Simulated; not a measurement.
MgMe(SMe) (C2H6MgS). Total charge 0; singlet. Geometry PBE-D4/def2-SVP; atoms count from 1.

```xyz
10

Mg   -0.010    0.452    0.784
C    -1.604    1.762    1.162
H    -2.569    1.219    1.257
H    -1.723    2.510    0.350
H    -1.449    2.324    2.107
S     1.775   -1.007    0.425
C     1.431   -1.692   -1.258
H     0.398   -2.077   -1.365
H     2.123   -2.544   -1.407
H     1.628   -0.948   -2.054
```

Estimate the Mulliken populations from the PBE0/def2-TZVP orbitals of the program.


| atom | charge (e) |
| --- | --- |
| Mg1 | 0.70 |
| C2 | -0.79 |
| H3 | 0.15 |
| H4 | 0.15 |
| H5 | 0.15 |
| S6 | -0.41 |
| C7 | -0.38 |
| H8 | 0.13 |
| H9 | 0.15 |
| H10 | 0.14 |
Mulliken values depend strongly on the basis.

And the Mayer bond orders between heavy atoms (over 0.3)?

Mg1–C2 0.84 (2.10 Å); Mg1–S6 0.98 (2.33 Å); S6–C7 1.01 (1.85 Å).
